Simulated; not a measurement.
Reactions of `BC(O)=C(O)F`.

Calculated with an electronic-structure code (gas phase, PBE0-D4/def2-TZVP geometries, no zero-point term in ΔE). CCSD(T)/CBS is the MP2 limit (def2-TZVPP, def2-QZVPP) plus CCSD(T) − MP2 in def2-TZVPP, frozen cores. This one scheme is used for every species. Double bonds are as drawn, so ΔE can hold a change between cis and trans. DFT in def2-TZVPP. B3LYP here is the variant with VWN-RPA as its local correlation; programs differ in this. One conformer a species, not always the lowest.

```tsv
reaction	ωB97M-V (kJ/mol)	CCSD/CBS(def2) (kJ/mol)	PBE0-D4 (kJ/mol)	B3LYP-D4 (kJ/mol)	CCSD(T)/CBS(def2) (kJ/mol)
`B/C(O)=C(\O)F` + `BC=C` → `BC(B)=C` + `O/C=C(\O)F`	46	35	54	51	41
`B/C(O)=C(\O)F` → `CC(=O)OBF`	-415	-429	-399	-411	-422
`B/C(O)=C(\O)F` + `B[SiH2]O` → `BO[SiH2]B` + `O/C=C(\O)F`	-83	-93	-71	-81	-86
`B/C(O)=C(\O)F` + SiH₄ → `B/C(O)=C(/O)[SiH3]` + H–F	-47	-67	-48	-48	-70
`B/C(O)=C(\O)F` + H₂ → `B/C=C(/O)F` + H₂O	-103	-118	-97	-98	-110
`B/C(O)=C(\O)F` + `C[SiH](S)Cl` → `BS[SiH](C)Cl` + `O/C=C(\O)F`	-31	-40	-28	-28	-38
`B/C(O)=C(\O)F` → `OC1(O)CB1F`	-81	-91	-76	-65	-84
`B/C(O)=C(\O)F` + `C[SiH2]BO` → `BC[SiH2]BO` + `O/C=C(\O)F`	36	30	40	44	33
`B/C(O)=C(\O)F` + `OBF` → `BOBF` + `O/C=C(\O)F`	-54	-66	-42	-51	-59
`B/C(O)=C(\O)F` + H₂ → `O/C=C(\O)F` + BH₃	47	31	57	51	42
```

Largest T1 diagnostic: 0.015, for `CC(=O)OBF`.

Wall-clock times of runs on species here (2 to 13 atoms): PBE0-D4/def2-TZVPP single point (21 runs), 0.05 to 11 s each; PBE0-D4/def2-TZVP vibrational analysis (18 runs), 0.15 s to 5.3 min each. They ran on 2 to 4 threads of various AMD EPYC, Arm Neoverse and Intel Xeon processors (where recorded). Some hosts were shared with other jobs. The program was a development build.
